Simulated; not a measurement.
`[SiH3]CS` + `[CH3][Ga]([F])[SH]` → `[CH3][Ga]([SiH3])[SH]` + `FCS`  (formal exchange of groups at the Si–C bond)

Computed with an electronic-structure code on PBE0-D4/def2-TZVP structures; ΔE is electronic, products minus reactants. CCSD(T)/CBS adds triple-zeta CCSD(T) − MP2 to the extrapolated MP2 energy (def2 sets, frozen cores). Functionals use def2-TZVPP. B3LYP here is the variant with VWN-RPA as its local correlation; programs differ in this. For Ga outer-core shells are correlated without core-valence functions, which leaves a few kJ/mol of doubt a bond. Scalar relativity is left out up to krypton. Each species was taken in one conformer, which may not be the lowest.

(1) Is it downhill or uphill in electronic energy at CCSD(T)/CBS, and by how much? (Estimate.)

(2) What do these levels give: PBE-D4, PBE0-D4, B3LYP-D4, ωB97M-V, PBE, r2SCAN, HF/def2-TZVPP, CCSD/def2-TZVPP, CCSD(T)/def2-TZVPP, MP2/def2-QZVPP, SCS-MP2/def2-QZVPP, CCSD/CBS(def2)? (Best estimate.)

Largest T1 diagnostic among the species: 0.013.

## Answers

(1) Computed: Uphill: ΔE = +153.4 kJ/mol.

(2) Computed: PBE-D4 130.2, PBE0-D4 136.8, B3LYP-D4 143.1, ωB97M-V 150.5, PBE 130.0, r2SCAN 145.3, HF/def2-TZVPP 157.9, CCSD/def2-TZVPP 153.1, CCSD(T)/def2-TZVPP 152.0, MP2/def2-QZVPP 168.1, SCS-MP2/def2-QZVPP 165.8, CCSD/CBS(def2) 154.5 kJ/mol.

From PBE to PBE0 (25 % exact exchange), in def2-TZVPP and without D4, ΔE moves by +6.9 kJ/mol.

Wall times of runs on species here (6 to 11 atoms): PBE-D4/def2-TZVPP single point (4 runs), 1.4 to 3 s each; B97M-V/def2-TZVPP single point (3 runs), 4.9 to 12 s each; MP2/def2-QZVPP single point (4 runs), 7 to 20 s each; PBE0-D4/def2-TZVP vibrational analysis (3 runs), 38 to 99 s each. They ran on 2 to 4 threads of Arm Neoverse V1 or Arm Neoverse V2 (where recorded). Some hosts were shared with other jobs. The program was a development build.
